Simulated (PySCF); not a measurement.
Compound: GeEtMe3, C₅H₁₄Ge.
Bonds: Ge1–C2, Ge1–C9, Ge1–C13, Ge1–C17, C2–C3. Hydrogens: H4, H5 on C2; H6, H7, H8 on C3; H10, H11, H12 on C9; H14, H15, H16 on C13; H18, H19, H20 on C17.

Computed with TDDFT PBE0/def2-SVPD, vertical, gas phase, core orbitals frozen in the response (PySCF). Isolated species at its PBE0-D3(BJ)/def2-SVP geometry, gas phase. Relativistic effects, spin–orbit coupling among them, are left out although an element past zinc is present.

Computed states:

```
state  E (eV)       f
   S1    7.02   0.020
   S2    7.47   0.068
   S3    7.50   0.054
   S4    7.73   0.018
   S5    7.95  0.0005
   S6    8.00  0.0055
   S7    8.25  0.0046
   S8    8.26   0.048
   S9    8.39   0.022
  S10    8.45   0.015
  S11    8.52  0.0068
  S12    8.58   0.016
  S13    8.69   0.042
  S14    8.82   0.022
  S15    8.97  0.0043
```

Broadening: Gaussians 0.25 eV wide at half height, area fixed by f = 4.319×10⁻⁹ ∫ε dν̃. The cross-section is σ = 3.8235×10⁻²¹ ε cm², given in Mb (10⁻¹⁸ cm²). The width is an assumption, not a result. The curve ends short of the highest state used, and states not computed would add to its high-energy end.

Q: Give the broadened spectrum and its maxima.

A: 
```
λ (nm)  σ (Mb)
 148.2   29.01
 149.3   30.05
 150.4   26.58
 151.5   19.11
 152.6   11.29
 153.7    6.20
 154.8    3.98
 155.9    3.39
 157.0    3.81
 158.1    5.26
 159.1    7.36
 160.2   10.35
 161.3   14.92
 162.4   22.91
 163.5   34.39
 164.6   45.44
 165.7   50.01
 166.8   45.09
 167.9   33.29
 169.0   20.29
 170.1   10.50
 171.2    5.23
 172.3    3.70
 173.4    4.50
 174.5    6.27
 175.5    7.71
 176.6    8.28
 177.7    7.53
 178.8    5.81
 179.9    3.84
 181.0    2.18
 182.1    1.07
 183.2    0.45
 184.3    0.17
 185.4    0.06
 186.5    0.02
```

Maxima: 177 nm (7.02 eV), ε about 2200, made up of S1 (100%); 166 nm (7.48 eV), ε about 13000, made up of S2 (55%) and S3 (44%); 149 nm (8.32 eV), ε about 7900, made up of S8 (57%) and S9 (25%) (ε in L mol⁻¹ cm⁻¹; maxima over ε = 5, shares over 10%).

Q: What would ε be at 7.48 eV, the highest of these maxima, with half the width (0.125 eV)?

A: About 24900 L mol⁻¹ cm⁻¹ against 13100, a factor of about 1.9; a lone state at its own centre would give exactly 2.

Q: Coming from long wavelengths, where does ε first pass 100 L mol⁻¹ cm⁻¹?

A: At about 183 nm (6.76 eV), 0.26 eV below S1.

Without π bonds the low states are Rydberg-like; a valence basis with one diffuse set may place them up to an eV too high.

Time and hardware: the TDDFT PBE0/def2-SVPD run behind this (20 atoms in its input) took 71 s of wall time on one thread of Intel Xeon at 2.8 GHz, with a peak memory of 1.1 GiB. The host was shared with other jobs, which can slow a run.
